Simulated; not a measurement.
Kinetic energies: the exact non-interacting value of the Kohn-Sham orbitals and orbital-free approximations, as 100 (|E| - |E exact|)/|E exact|, negative where the magnitude is too small. Species: Rn [Rn]; Cm+ [Rn] 5f7 7s2; Kr3+ [Ar] 3d10 4s2 4p3; Ge4+ [Ar] 3d10. All-electron calculation, non-relativistic Kohn-Sham, LDA (Slater exchange, Perdew-Wang correlation), spin-polarised, spherical densities, point nucleus. Program: a radial shooting solver on a logarithmic mesh with Libxc functionals. Every spin shell is full or empty, so the densities are truly spherical. Functionals are evaluated on that one density, not self-consistently.

functional            Rn      Cm+     Kr3+     Ge4+
exact (hartree)  21854.7  28378.9  2745.17  2068.06
Thomas-Fermi       -4.50    -4.34    -5.89    -6.19
TF + vW/9          -0.66    -0.64    -0.74    -0.82
TF + vW/5          +2.41    +2.32    +3.38    +3.47
LC94               +0.03    +0.04    +0.02    -0.06
APBEK              +0.06    +0.06    +0.10    +0.02
revAPBEK           +0.19    +0.18    +0.31    +0.25
Perdew 92          -0.65    -0.63    -0.73    -0.81
Pearson            -0.80    -0.77    -1.09    -1.23
Ernzerhof          -0.46    -0.45    -0.39    -0.44

Timing: 4 timed runs behind this took 0.17 to 0.37 s of wall time each, on one thread (processor not recorded).
